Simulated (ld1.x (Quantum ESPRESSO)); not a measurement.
# Building the PAW potential for Os (Z = 76) (BP86, scalar-relativistic).

Input for ld1.x (Quantum ESPRESSO) 7.5:

```
&input
   title='Os', zed=76., rel=1, dft='BP', iswitch=3,
   config='[Xe] 4f14 5d6 6s2 6p0',
   nld=3, rlderiv=2.55, eminld=-9.0, emaxld=5.0, deld=0.04
 /
 &inputp
   pseudotype=3, lpaw=.true., tm=.true., lloc=-2, rcloc=1.30,
   nlcc=.true., new_core_ps=.true., rcore=1.05,
   which_augfun='PSQ', rmatch_augfun_nc=.true.,
   file_pseudopw='Os.UPF', file_wfcaegen='ae.wfc', file_wfcncgen='nc.wfc', file_beta='beta', file_chi='chi', file_wfcusgen='us.wfc'
 /
6
5S  1  0   2.00   0.00  1.50  2.00  0.0
6S  2  0   2.00   0.00  1.50  2.00  0.0
5P  2  1   6.00   0.00  1.55  1.75  0.0
6P  3  1   0.00   0.00  1.55  1.75  0.0
5D  3  2   6.00   0.00  2.20  2.35  0.0
5D  3  2   0.00   1.65  2.20  2.35  0.0
 &test
   configts(1)='5s2 5p6 5d6 6s2 6p0'
 /
```

Command:

```bash
ld1.x < Os.in > Os.out
```

The program printed (shortened: banner, matrices, multipoles, cross overlaps and the repeated all-electron block are left out):

```
Program LD1 v.7.5
     --------------------------- All-electron run ----------------------------

     Os
     scalar relativistic calculation

     atomic number is 76.00
     dft =BP   lsd =0 sic =0 latt =0  beta=0.20 tr2=1.0E-14
     Exchange-correlation= BP
                           (   1   1   1   1   0   0   0)
     mesh =1275 r(mesh) =  98.91557 a.u. xmin = -7.00 dx = 0.01250
     1 Ry =  13.60569312 eV, c = 137.03599908

     n l     nl                  e(Ry)          e(Ha)          e(eV)
     1 0     1S 1( 2.00)     -5430.8268     -2715.4134    -73890.1634
     2 0     2S 1( 2.00)      -945.8075      -472.9038    -12868.3673
     2 1     2P 1( 6.00)      -823.4806      -411.7403    -11204.0242
     3 0     3S 1( 2.00)      -220.1166      -110.0583     -2994.8395
     3 1     3P 1( 6.00)      -184.2034       -92.1017     -2506.2148
     4 0     4S 1( 2.00)       -46.4576       -23.2288      -632.0872
     4 1     4P 1( 6.00)       -34.6804       -17.3402      -471.8513
     3 2     3D 1(10.00)      -144.1020       -72.0510     -1960.6074
     5 0     5S 1( 2.00)        -6.7416        -3.3708       -91.7243
     5 1     5P 1( 6.00)        -3.7470        -1.8735       -50.9799
     4 2     4D 1(10.00)       -20.0653       -10.0326      -273.0019
     4 3     4F 1(14.00)        -3.8321        -1.9161       -52.1385
     5 2     5D 1( 6.00)        -0.4695        -0.2348        -6.3882
     6 0     6S 1( 2.00)        -0.4640        -0.2320        -6.3127
     6 1     6P 1( 0.00)        -0.0988        -0.0494        -1.3439

     final scf error:  1.6E-15 reached in  31 iterations

     Etot =  -34511.880102 Ry,  -17255.940051 Ha, -469558.049766 eV

     Ekin =   38261.500672 Ry,   19130.750336 Ha,  520574.236567 eV
     Encl =  -85537.822821 Ry,  -42768.911411 Ha,-1163801.367715 eV
     Eh   =   13444.920159 Ry,    6722.460080 Ha,  182927.457749 eV
     Exc  =    -680.478112 Ry,    -340.239056 Ha,   -9258.376367 eV

     normalization and overlap integrals

     s(1S/1S) =  1.000000  <r> =   0.0177  <r2> =    0.0004  r(max) =   0.0110
     s(2S/2S) =  1.000000  <r> =   0.0749  <r2> =    0.0066  r(max) =   0.0636
     s(2P/2P) =  1.000000  <r> =   0.0673  <r2> =    0.0055  r(max) =   0.0520
     s(3S/3S) =  1.000000  <r> =   0.1939  <r2> =    0.0430  r(max) =   0.1794
     s(3P/3P) =  1.000000  <r> =   0.1945  <r2> =    0.0439  r(max) =   0.1772
     s(4S/4S) =  1.000000  <r> =   0.4318  <r2> =    0.2104  r(max) =   0.4042
     s(4P/4P) =  1.000000  <r> =   0.4594  <r2> =    0.2400  r(max) =   0.4250
     s(3D/3D) =  1.000000  <r> =   0.1762  <r2> =    0.0364  r(max) =   0.1450
     s(5S/5S) =  1.000000  <r> =   1.0055  <r2> =    1.1353  r(max) =   0.9110
     s(5P/5P) =  1.000000  <r> =   1.1693  <r2> =    1.5493  r(max) =   1.0323
     s(4D/4D) =  1.000000  <r> =   0.4890  <r2> =    0.2768  r(max) =   0.4357
     s(4F/4F) =  1.000000  <r> =   0.5565  <r2> =    0.3821  r(max) =   0.4042
     s(5D/5D) =  1.000000  <r> =   1.8181  <r2> =    4.0031  r(max) =   1.3590
     s(6S/6S) =  1.000000  <r> =   2.9677  <r2> =   10.0716  r(max) =   2.4763
     s(6P/6P) =  1.000000  <r> =   4.5739  <r2> =   24.8923  r(max) =   3.5140

     ------------------------ End of All-electron run ------------------------

     --------------------- Generating PAW atomic setup --------------------

      Generating local potential from pseudized AE potential:
      Matching radius rcloc =   1.3000
      Enforcing V''(0)=0 (lloc=-2)

      Local pseudo, rcloc= 1.309 Estimated cut-off energy=    18.55 Ry

      Computing core charge for nlcc:

       r > 1.06 : true rho core
      Core charge pseudized with two Bessel functions
      Integrated core pseudo-charge :  12.91
      Wfc-us  5S rcutus= 2.002  Estimated cut-off energy=    14.61 Ry
      Wfc-us  6S rcutus= 2.002  Estimated cut-off energy=    29.69 Ry
      Wfc-us  5P rcutus= 1.767  Estimated cut-off energy=    27.26 Ry
      Wfc-us  6P rcutus= 1.767  Estimated cut-off energy=    49.61 Ry
      Wfc-us  5D rcutus= 2.326  Estimated cut-off energy=    21.62 Ry
      Wfc-us  5D rcutus= 2.326  Estimated cut-off energy=    39.05 Ry

     Required augmentation: PSQ   radius:    2.350000

     Q pseudized with Bessel functions
     Expected ecutrho=     180.1674 due to l1=  1   l2=  2

     Estimated PAW energy = -836.783204 Ryd

     ------------------- End of pseudopotential generation -------------------

     Computing logarithmic derivative in   2.55496
     Computing logarithmic derivative in   2.55496
     Computing the partial wave expansion
     R is outside the sphere for l=    0 j= 0.00
     R is outside the sphere for l=    0 j= 0.00
     R is outside the sphere for l=    1 j= 0.00
     R is outside the sphere for l=    1 j= 0.00
     R is outside the sphere for l=    2 j= 0.00
     R is outside the sphere for l=    2 j= 0.00

     ---------------------- Testing the pseudopotential ----------------------

     Os
     scalar relativistic calculation

     atomic number is 76.00   valence charge is 16.00
     dft = SLA  PZ   B88  P86   lsd =0 sic =0 latt =0  beta=0.20 tr2=1.0E-14
     mesh =1275 r(mesh) =  98.91557 xmin = -7.00 dx = 0.01250

     n l     nl             e AE (Ry)        e PS (Ry)    De AE-PS (Ry)
     1 0     5S   1( 2.00)       -6.74161       -6.74156       -0.00005
     2 1     5P   1( 6.00)       -3.74695       -3.74691       -0.00004
     3 2     5D   1( 6.00)       -0.46952       -0.46950       -0.00002
     2 0     6S   1( 2.00)       -0.46397       -0.46397       -0.00000
     3 1     6P   1( 0.00)       -0.09878       -0.09877       -0.00000

     eps = 8.5E-15  iter =  8

     Etot =  -34511.880102 Ry,  -17255.940051 Ha, -469558.049766 eV
     Etotps =  -836.783205 Ry,    -418.391602 Ha,  -11385.015497 eV

     Ekin =     327.240727 Ry,     163.620364 Ha,    4452.336915 eV
     Encl =    -632.627879 Ry,    -316.313940 Ha,   -8607.340789 eV
     Ehrt =     149.082211 Ry,      74.541106 Ha,    2028.366818 eV
     Ecxc =    -680.478264 Ry,    -340.239132 Ha,   -9258.378441 eV
     (Ecc =     -33.124906 Ry,     -16.562453 Ha,    -450.687312 eV)

     ---------------------- End of pseudopotential test ----------------------
```

The ghost test of this file was not conclusive. Its overlap operator is not positive definite in a basis up to 400 Ry (lowest eigenvalue d -1.09), so the file is unfit for use: the generalised eigenproblem breaks down once the basis is large enough, and its test numbers describe a broken file.

Generation and configuration tests took about 2.1 s on one core of a shared server CPU.

Transferability test of the new file with ld1.x, input:

```
&input
   title='Os', zed=76., rel=1, dft='BP', iswitch=2,
   config='[Xe] 4f14 5d6 6s2 6p0'
 /
 &test
   file_pseudo='Os.UPF', nconf=8,
   configts(1)='5s2 5p6 5d6 6s2 6p0',
   configts(2)='5s2 5p6 5d6 6s1 6p0',
   configts(3)='5s2 5p6 5d6 6s0 6p0',
   configts(4)='5s2 5p6 5d5 6s0 6p0',
   configts(5)='5s2 5p6 5d7 6s0 6p0',
   configts(6)='5s1 5p6 5d6 6s2 6p0',
   configts(7)='5s2 5p6 5d6.5 6s1.5 6p0',
   configts(8)='5s2 5p6 5d4 6s0 6p0'
 /
```

```bash
ld1.x < Os.test.in > Os.test.out
```

Pseudopotential blocks of its output, shortened (energy terms left out):

```
     ---------------------- Testing the pseudopotential ----------------------

     n l     nl             e AE (Ry)        e PS (Ry)    De AE-PS (Ry)
     1 0     5S   1( 2.00)       -6.74161       -6.74156       -0.00005
     2 1     5P   1( 6.00)       -3.74695       -3.74691       -0.00004
     3 2     5D   1( 6.00)       -0.46952       -0.46950       -0.00002
     2 0     6S   1( 2.00)       -0.46397       -0.46397       -0.00000
     3 1     6P   1( 0.00)       -0.09878       -0.09877       -0.00000

     eps = 4.4E-15  iter =  6

     Etot =  -34511.880102 Ry,  -17255.940051 Ha, -469558.049766 eV
     Etotps =  -836.783207 Ry,    -418.391604 Ha,  -11385.015526 eV

     ---------------------- End of pseudopotential test ----------------------

          ---------------------- Testing the pseudopotential ----------------------

     n l     nl             e AE (Ry)        e PS (Ry)    De AE-PS (Ry)
     1 0     5S   1( 2.00)       -7.33435       -7.33067       -0.00367
     2 1     5P   1( 6.00)       -4.34157       -4.33885       -0.00272
     3 2     5D   1( 6.00)       -1.05020       -1.04924       -0.00097
     2 0     6S   1( 1.00)       -0.98027       -0.98015       -0.00012
     3 1     6P   1( 0.00)       -0.52811       -0.52815        0.00004

     eps = 4.2E-15  iter = 15

     Etot =  -34511.162744 Ry,  -17255.581372 Ha, -469548.289610 eV
     Etotps =  -836.065610 Ry,    -418.032805 Ha,  -11375.252115 eV
     dEtot_ae =       0.717358 Ry
     dEtot_ps =       0.717597 Ry,   Delta E=      -0.000239 Ry

     ---------------------- End of pseudopotential test ----------------------

          ---------------------- Testing the pseudopotential ----------------------

     n l     nl             e AE (Ry)        e PS (Ry)    De AE-PS (Ry)
     1 0     5S   1( 2.00)       -8.00177       -7.99117       -0.01061  !
     2 1     5P   1( 6.00)       -5.00962       -5.00143       -0.00818  !
     3 2     5D   1( 6.00)       -1.69475       -1.69148       -0.00327
     2 0     6S   1( 0.00)       -1.53782       -1.53706       -0.00076
     3 1     6P   1( 0.00)       -1.00630       -1.00606       -0.00024

     eps = 7.5E-15  iter = 12

     Etot =  -34509.906389 Ry,  -17254.953195 Ha, -469531.196037 eV
     Etotps =  -834.809223 Ry,    -417.404612 Ha,  -11358.158107 eV
     dEtot_ae =       1.973713 Ry
     dEtot_ps =       1.973984 Ry,   Delta E=      -0.000271 Ry

     ---------------------- End of pseudopotential test ----------------------
```

The test run then stopped with an error in new_paw_hamiltonian: “negative rho”.
